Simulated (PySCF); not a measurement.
Order these species by their calculated properties.

All species are isolated and taken at one optimised geometry, non-relativistic unless stated. Electronic properties by PySCF.

Dipoles, sizes and rotational constants follow the conformer. The torsions of the flexible species, by atom-mapped SMILES:
- `[CH3:1][CH2:2][CH2:3][Si@H:4]1[CH2:5][C@@H:6]([C:7]#[N:8])[CH2:9]1`: C1–C2–C3–Si4 -178°, C2–C3–Si4–C5 -168°
- `[CH2:1]=[CH:2][CH2:3][C:4]1([SiH2:5][N:6]=[CH2:7])[CH2:8][CH2:9]1`: C1–C2–C3–C4 -117°, C2–C3–C4–Si5 65°, C3–C4–Si5–N6 168°, C4–Si5–N6–C7 119°
- `[CH2:1]=[CH:2][C:3]1=[C:4]([CH3:5])[P@:6]([CH3:7])(=[S:8])[CH:9]=[CH:10]1`: C1–C2–C3–C4 -175°
- `[CH3:1][CH2:2][CH2:3][O:4][Si@@H:5]([SiH3:6])[C:7]#[N:8]`: C1–C2–C3–O4 179°, C2–C3–O4–Si5 178°, C3–O4–Si5–Si6 -175°
- `[CH2:1]=[CH:2][C:3]1=[C:4]([CH:5]([CH3:6])[CH3:7])[P@@H:8]1=[O:9]`: C1–C2–C3–C4 177°, C3–C4–C5–C6 123°
- `[CH3:1][CH2:2][P:3]1(=[O:4])[CH:5]=[CH:6][CH2:7][CH:8]=[CH:9]1`: C1–C2–P3–O4 178°
- `[CH3:1][O:2][c:3]1[cH:4][n:5][n:6]([CH:7]([CH3:8])[CH3:9])[n:10]1`: C1–O2–C3–C4 180°, N5–N6–C7–C8 -59°
- `[CH3:1][C:2]([CH3:3])([CH3:4])[c:5]1[o:6][cH:7][cH:8][p:9]1`: C1–C2–C5–O6 0°
- `[CH2:1]=[N:2]/[CH:3]=[CH:4]\[CH2:5][SiH2:6][O:7][SiH3:8]`: C1–N2–C3–C4 -177°, C3–C4–C5–Si6 92°, C4–C5–Si6–O7 51°

(1) Rank by HOMO–LUMO gap, lowest first (PBE0/pcSseg-1 at GFN2-xTB geometries).
A. `C=CC1=C(C)[P@](C)(=S)C=C1`
B. `CCC[Si@H]1C[C@@H](C#N)C1`
C. `COC1=NN(C(C)C)N=C1`
D. `C1(C=C)=C(C(C)C)[P@@H]1=O`
E. `CCP1(=O)C=CCC=C1`
F. `CCCO[Si@@H]([SiH3])C#N`
G. `C=CCC1([SiH2]N=C)CC1`

(2) Give the two extremes of that set in kcal/mol.

(3) Rank by HOMO energy, highest first (PBE0/pcSseg-1 at GFN2-xTB geometries).
A. `CCCO[Si@@H]([SiH3])C#N`
B. `CC(C)(C)c1occp1`
C. `C1=CC(=C(C)[P@]1(C)=S)C=C`
D. `C=N/C=C\C[SiH2]O[SiH3]`
E. `C=CC1=C(C(C)C)[P@@H]1=O`

(4) Rank by smallest rotational constant, lowest first (GFN2-xTB).
A. `C=N/C=C\C[SiH2]O[SiH3]`
B. `FC[C+]=[C][SiH]([SiH3])[SiH3]` [radical]
C. `CCP1(=O)C=CCC=C1`
D. `CC(C)(C)C1=PC=CO1`
E. `C=CCC1([SiH2]N=C)CC1`

(5) Rank by dipole moment, lowest first (PBE0/pcSseg-1 at GFN2-xTB geometries).
A. `COc1cnn(C(C)C)n1`
B. `C=CC1=C(C)[P@](C)(=S)C=C1`
C. `CC(C)(C)C1=PC=CO1`
D. `C=N/C=C\C[SiH2]O[SiH3]`

(6) By how much do the two ends of that ranking differ?

Results:

(1) A (4.20 eV), D (5.61 eV), G (6.11 eV), E (6.63 eV), C (6.78 eV), F (7.52 eV), B (8.31 eV).

(2) `C=CC1=C(C)[P@](C)(=S)C=C1`: 97 kcal/mol; `CCC[Si@H]1C[C@@H](C#N)C1`: 192 kcal/mol.

(3) C (-6.33 eV), B (-6.45 eV), D (-6.66 eV), E (-7.11 eV), A (-8.63 eV).

(4) B (0.510 GHz), A (0.589 GHz), E (0.726 GHz), D (0.930 GHz), C (1.140 GHz).

(5) C (1.18 D), D (1.34 D), A (1.70 D), B (4.76 D).

(6) By 3.58 D, between `C=CC1=C(C)[P@](C)(=S)C=C1` and `CC(C)(C)c1occp1`.

Run times: 10 timed runs behind this (inputs of 16 to 22 atoms) took 34 s to 5.2 min of wall time each (median 1.7 min), on one thread of various Arm Neoverse and Intel Xeon processors (where recorded). Some hosts were shared with other jobs, which can slow a run.
